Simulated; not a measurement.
Problem. Neutral meitnerium, configuration [Rn] 5f14 6d7 7s2 (a chosen configuration; the ground configuration is not known). Method: Dirac Kohn-Sham, PBE, spin-unpolarised, spherical densities, finite nucleus; open shells are shared between the two j in proportion to 2j + 1; Fermi nuclear charge, rms radius 6.02 fm (estimated from 0.836 A^(1/3) + 0.57 fm); computed with a radial shooting solver on a logarithmic mesh with Libxc functionals. Some entries of the table are withheld. Estimate them.

orbital  occ.  eigenvalue (eV)  <r> (bohr)  <1/r> (bohr^-1)
1s1/2       2        -177781.8     0.01035            173.6
2s1/2       2        -35636.50     0.04245            46.05
2p1/2       2        -34682.77     0.03319            46.52
2p3/2       4        -25386.84     0.04605            27.83
3s1/2       2        -9467.004      0.1121            16.25
3p1/2       2        -9002.481      0.1038            16.27
3p3/2       4        -6769.504      0.1267            11.30
3d3/2       4        -6038.750      0.1082            11.20
3d5/2       6        -5643.961      0.1145            10.41
4s1/2       2        -2655.049      0.2407            6.933
4p1/2       2        -2429.640      0.2364            6.852
4p3/2       4        -1800.760      0.2786            5.158
4d3/2       4        -1448.461      0.2703            4.990
4d5/2       6        -1343.921      0.2818            4.710
4f5/2       6        -880.7529         (1)            4.492
4f7/2       8        -850.3637         (2)            4.388
5s1/2       2        -663.9577      0.4794            3.190
5p1/2       2        -564.9499      0.4885            3.086
5p3/2       4        -389.3649      0.5731            2.429
5d3/2       4        -244.8360         (3)            2.221
5d5/2       6        -219.5929         (4)            2.106
6s1/2       2        -111.0519       1.003            1.387
6p1/2       2         -77.1849       1.081            1.271
5f5/2       6         -52.0320      0.7678            1.700
5f7/2       8         -47.1188      0.7874            1.655
6p3/2       4         -43.7533       1.329           0.9842
7s1/2       2          -8.1303       2.696              (5)
6d3/2     2.8              (6)         (7)           0.6912
6d5/2     4.2              (8)         (9)           0.6300

Solution. 
(1) 4f5/2 <r> (bohr): 0.2615
(2) 4f7/2 <r> (bohr): 0.2669
(3) 5d3/2 <r> (bohr): 0.6109
(4) 5d5/2 <r> (bohr): 0.6372
(5) 7s1/2 <1/r> (bohr^-1): 0.4741
(6) 6d3/2 eigenvalue (eV): -7.3286
(7) 6d3/2 <r> (bohr): 1.887
(8) 6d5/2 eigenvalue (eV): -5.1208
(9) 6d5/2 <r> (bohr): 2.072

Time and hardware: the run behind this took 0.16 s on one thread (processor not recorded).
